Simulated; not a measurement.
Values are calculated unless marked as measured or tabulated.
Lv, configuration [Rn] 5f14 6d10 7s2 7p3.5 7d0.5 (fractional occupations, a model configuration).

Code: a radial shooting solver on a logarithmic mesh with Libxc functionals. Model: scalar-relativistic Kohn-Sham, exchange-only B88, spin-polarised, spherical densities, point nucleus; open shells are filled with parallel spins first (spin-orbit coupling, left out, can overturn this in heavy ions).

Energy parts (hartree):
total: -51902.4854
kinetic: 73401.2800
electron-nucleus: -142682.9303
Hartree: 18109.4735
exchange: -730.3086

Orbitals (lengths in bohr, moments of r in powers of bohr):
orbital,occ.,eigenvalue (hartree),<r^4>,<r^2>
1s up,1,-7888.707,4.719e-08,0.0001203
1s down,1,-7888.706,4.719e-08,0.0001203
2s up,1,-1638.086,5.590e-06,0.001745
2s down,1,-1638.085,5.590e-06,0.001745
2p up,3,-1179.863,7.704e-06,0.001944
2p down,3,-1179.863,7.704e-06,0.001944
3s up,1,-442.7069,0.0002029,0.01152
3s down,1,-442.7064,0.0002029,0.01152
3p up,3,-321.4864,0.0003328,0.01457
3p down,3,-321.4859,0.0003328,0.01457
3d up,5,-256.6424,0.0002728,0.01255
3d down,5,-256.6420,0.0002728,0.01255
4s up,1,-129.0918,0.003782,0.05151
4s down,1,-129.0912,0.003782,0.05151
4p up,3,-90.10414,0.006672,0.06803
4p down,3,-90.10350,0.006672,0.06803
4d up,5,-65.48284,0.008150,0.07356
4d down,5,-65.48219,0.008149,0.07356
4f up,7,-43.32521,0.007234,0.06587
4f down,7,-43.32459,0.007234,0.06587
5s up,1,-35.03446,0.05317,0.1961
5s down,1,-35.03327,0.05317,0.1961
5p up,3,-21.98027,0.1039,0.2725
5p down,3,-21.97918,0.1039,0.2725
5d up,5,-12.88204,0.1737,0.3461
5d down,5,-12.88065,0.1737,0.3461
6s up,1,-7.18950,0.8334,0.7755
6s down,1,-7.18634,0.8334,0.7756
5f up,7,-4.65204,0.3614,0.4737
5f down,7,-4.65013,0.3611,0.4736
6p up,3,-3.50579,2.169,1.234
6p down,3,-3.50286,2.156,1.231
6d up,5,-1.01612,8.264,2.279
6d down,5,-1.00286,7.764,2.224
7s up,1,-0.87435,26.66,4.248
7s down,1,-0.83231,24.87,4.107
7p up,3,-0.25983,162.1,10.05
7p down,0.5,-0.18911,186.7,10.48
7d up,0.5,-0.01312,59950,177.9

The highest occupied level is 7d up at -0.357 eV. Spin moment in Bohr magnetons: 3. Summed over all electrons, <r^2> = 178.7 bohr^2, which gives a Langevin (diamagnetic) susceptibility term of -142 x 10^-6 cm^3/mol.

The run behind this took 0.36 s on one thread (processor not recorded).
